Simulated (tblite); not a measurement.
H2Al2Br4, singlet, geometry from GFN2-xTB (such geometries of metal compounds can be far from the true shape); GFN1-xTB in tblite.

tblite was given this input:
```
$ tblite run mol.xyz --method gfn1 --charge 0 --spin 0 --etemp 2000 --json tblite.json --no-restart

# file mol.xyz
8

Al     1.33883180    -0.00324852     0.00512082
Al    -1.33883180     0.00324852    -0.00512082
H      0.00289370     1.18758897    -0.00317581
Br     2.18407059     0.00019421     2.06268283
Br     2.19975858    -0.01083108    -2.04591538
H     -0.00289370    -1.18758897     0.00317581
Br    -2.19975858     0.01083108     2.04591538
Br    -2.18407059    -0.00019421    -2.06268283
```

The log (banner, timings and long lists left out):

```
xTB calculator
 | screened Coulomb repulsion
 | Coulomb electrostatics
 |  * isotropic Klopman-Ohno-Mataga-Nishimoto electrostatics
 |  * onsite third-order electrostatics
 | DFT-D3(BJ) dispersion correction

halogen bonding energy    0.0000000000000E+00 Eh
repulsion energy          7.6529995946807E-02 Eh
dispersion energy        -5.5934498625784E-03 Eh
number of electrons       3.6000000000000E+01 e
integral cutoff           4.0000000000000E+01 bohr

------------------------------------------------------------
  cycle        total energy    energy error   density error
------------------------------------------------------------
      1     -19.42304155643  -1.9493978E+01   4.0583285E-01
      2     -19.45398568566  -3.0944129E-02   2.1726377E-01
      3     -19.45015033037   3.8353553E-03   8.3429215E-02
      4     -19.45727232099  -7.1219906E-03   1.7020087E-02
      5     -19.45752983241  -2.5751142E-04   1.0132715E-02
      6     -19.45782245235  -2.9261994E-04   2.5699880E-04
      7     -19.45782264962  -1.9726308E-07   2.8536815E-05
      8     -19.45782265069  -1.0713528E-09   3.5096374E-06
------------------------------------------------------------

electronic energy        -1.9528759196771E+01 Eh
total energy             -1.9457822650687E+01 Eh

Post processing:
 | Mayer-Wiberg bond orders

[Info] JSON dump of results written to 'tblite.json'
```
